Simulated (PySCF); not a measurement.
**Deuteron quadrupole couplings in `C#CCC[Si]1(F)C[SiH2]C1`**

Species: C6H11FSi2.
Cartesian coordinates in Å at the GFN2-xTB level; atoms count from 1:
```
atom  x, y, z in Å
C1    -1.9555    1.6681   -2.0101
C2    -2.2015    0.7963   -1.2283
C3    -2.4944   -0.2778   -0.3034
C4    -1.2789   -1.1851   -0.0801
Si5    0.1413   -0.2839    0.7934
F6    -0.4889    0.2369    2.2073
C7     1.7893   -1.1910    1.1216
Si8    2.7901    0.2752    0.3908
C9     1.1214    1.1219   -0.0414
H10   -1.7461    2.4429   -2.6854
H11   -2.8087    0.1543    0.6505
H12   -3.3299   -0.8615   -0.7043
H13   -1.5922   -2.0362    0.5271
H14   -0.9489   -1.5832   -1.0397
H15    1.9808   -1.3968    2.1701
H16    1.9180   -2.1297    0.5910
H17    3.6019   -0.0766   -0.7757
H18    3.5905    1.0021    1.3762
H19    0.9361    1.2354   -1.1051
H20    0.9705    2.0993    0.4066
```

Level: PBE0/pcSseg-1 (PySCF, non-relativistic); Q(2H) = 0.00286 b; rigid geometry, the same for H and D, with no vibrational averaging.

Task: Rank these positions by the coupling χzz of a deuteron there, largest first.
A. H17 (Si–H hydrogen)
B. H12 (methylene hydrogen)
C. H10 (alkyne hydrogen)
D. H20 (methylene hydrogen)
E. H14 (methylene hydrogen)

Result: C (267 kHz), D (224 kHz), E (209 kHz), B (199 kHz), A (109 kHz).

Task: What are Vzz, η and χzz (234.96 MHz × Q × Vzz) at all hydrogens?

Result: 
```
atom  bonded to  bond length (Å)  Vzz (au)     η  χzz (kHz)
 H10         C1            1.049    0.3978  0.00        267
 H11         C3            1.093    0.2956  0.01        199
 H12         C3            1.095    0.2965  0.03        199
 H13         C4            1.091    0.3099  0.04        208
 H14         C4            1.090    0.3115  0.03        209
 H15         C7            1.086    0.3339  0.03        224
 H16         C7            1.086    0.3342  0.03        225
 H17        Si8            1.464    0.1628  0.01        109
 H18        Si8            1.463    0.1633  0.01        110
 H19         C9            1.086    0.3328  0.03        224
 H20         C9            1.086    0.3335  0.02        224
```

Task: Average by the element that carries the hydrogen.

Result: on C: 220 kHz over 9 positions, mean bond length 1.085 Å; on Si: 110 kHz over 2 positions, mean bond length 1.463 Å.

Task: How does χzz go with the bond length over the 9 C–H bonds?

Result: A straight-line fit has a slope of -14.3 kHz for each 0.01 Å, with a correlation coefficient of -0.96, over lengths from 1.049 to 1.095 Å. The longer bonds have the smaller couplings here.

Task: Give the 2H NMR doublet splittings at H16 for a magnetic field along the z, y and x axes of the gradient: 3χ/2, 3χ(1 + η)/4, 3χ(1 − η)/4.

Result: With |χ| = 224.6 kHz and η = 0.027: 337, 173 and 164 kHz, to first order and without motion.

Isolated species at its GFN2-xTB geometry (one conformer only). GFN2-xTB bond lengths can be off by several hundredths of an ångström, more for odd bonds, and the gradients follow them. These gradients aren't converged with respect to the basis.

These values come from a run that also computed NMR shieldings. The run took 2.1 min on Intel Xeon at 2.50 GHz, one thread (shared host), and the process peaked at 1.0 GiB of memory.
